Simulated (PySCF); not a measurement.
**Two-photon absorption: `N#CC1=C(Cl)C[C@H](S)C1`, C$_{6}$H$_{6}$ClNS**

Molfile (atoms numbered from 1):
```
C6H6ClNS
     RDKit          3D

 15 15  0  0  0  0  0  0  0  0999 V2000
    3.5037   -0.3378    0.9681 N   0  0  0  0  0  0  0  0  0  0  0  0
    2.4391   -0.1938    0.5659 C   0  0  0  0  0  0  0  0  0  0  0  0
    1.1301   -0.0425    0.0869 C   0  0  0  0  0  0  0  0  0  0  0  0
    0.5593    1.0826   -0.3702 C   0  0  0  0  0  0  0  0  0  0  0  0
    1.2912    2.6197   -0.4916 Cl  0  0  0  0  0  0  0  0  0  0  0  0
   -0.8572    0.8628   -0.8062 C   0  0  0  0  0  0  0  0  0  0  0  0
   -1.1899   -0.5174   -0.2226 C   0  0  2  0  0  0  0  0  0  0  0  0
   -2.1398   -0.3587    1.3376 S   0  0  0  0  0  0  0  0  0  0  0  0
    0.1648   -1.1998    0.0183 C   0  0  0  0  0  0  0  0  0  0  0  0
   -0.9166    0.8554   -1.8978 H   0  0  0  0  0  0  0  0  0  0  0  0
   -1.5265    1.6434   -0.4429 H   0  0  0  0  0  0  0  0  0  0  0  0
   -1.8451   -1.1017   -0.8668 H   0  0  0  0  0  0  0  0  0  0  0  0
   -1.2174    0.3510    1.9851 H   0  0  0  0  0  0  0  0  0  0  0  0
    0.4279   -1.8562   -0.8155 H   0  0  0  0  0  0  0  0  0  0  0  0
    0.1720   -1.7990    0.9297 H   0  0  0  0  0  0  0  0  0  0  0  0
  1  2  3  0
  2  3  1  0
  3  4  2  0
  4  5  1  0
  4  6  1  0
  6  7  1  0
  7  8  1  0
  7  9  1  0
  9  3  1  0
  6 10  1  0
  6 11  1  0
  7 12  1  6
  8 13  1  0
  9 14  1  0
  9 15  1  0
M  END
```

Method: TDDFT PBE0/def2-SVPD excited states, vertical, gas phase (PySCF 2.14.0). Geometry: GFN2-xTB.

Problem. Give the one- and two-photon strengths of the lowest singlets.

Solution. δ for parallel linear polarisation; σ at the peak of a Lorentzian of half width 0.1 eV, single beam; Ω is circular over linear.
```tsv
state	E (eV)	f	photon λ (nm)	δ (au)	σ (GM)	Ω	main
S1	4.68	0.014	529	219	1.76	0.71	HOMO→LUMO 1.00
S2	5.53	0.268	449	12.2	0.14	0.65	HOMO−1→LUMO 0.93
S3	5.59	0.017	443	2.43	0.03	1.01	HOMO→LUMO+1 0.84
S4	6.17	0.003	402	0.61	0.01	0.94	HOMO−2→LUMO 0.76, HOMO−4→LUMO 0.17
S5	6.38	0.046	389	22.8	0.34	1.47	HOMO→LUMO+2 0.81
```

Among these, the strongest one-photon state is S2, the strongest two-photon state S1, with a dipole change of 11.2 D (relaxed, norm of the difference vector).

Cost: the PySCF run behind this (15 atoms in its input) took 61 s of wall time on one thread of Arm Neoverse V2. The host was shared, so the time is rough.
